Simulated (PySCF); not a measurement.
Ga2(mu-F)2(H)4 (F₂Ga₂H₄), SMILES [F][GaH2].[GaH2][F] (of the two monomers; the molecule is their bridged dimer), neutral, multiplicity 1. Atoms are numbered in the order given.

```xyz
8

Ga     0.0000     0.0000     1.5097
Ga     0.0000     0.0000    -1.5097
F      0.0000     1.2413     0.0000
H      1.4386     0.0000     2.1033
H     -1.4386     0.0000     2.1033
F      0.0000    -1.2413     0.0000
H      1.4386     0.0000    -2.1033
H     -1.4386     0.0000    -2.1033
```
Charge 0, spin multiplicity 1.

Geometry: B3LYP-D3(BJ)/def2-SVP. The isomer is the one that the SMILES or the coordinates give; other isomers of the formula were not compared.

Method: PBE0/pcSseg-1 (PySCF).

GIAO shieldings, no solvent; atoms alike by connectivity are averaged. δ = σ(ref) − σ: ¹⁹F against CFCl3 (σ = 167.2 ppm); ¹H against TMS (σ = 31.56 ppm), references at their B3LYP-D3(BJ)/def2-TZVP geometries, non-relativistic.

Task: Estimate the chemical shifts. (An estimate is asked for; the answer gives what the named calculation found.)

Result: 
```
nucleus           atoms  count  δ (ppm)
-------  --------------  -----  -------
¹⁹F              F3, F6      2   -190.9
¹H       H4, H5, H7, H8      4     5.42
```
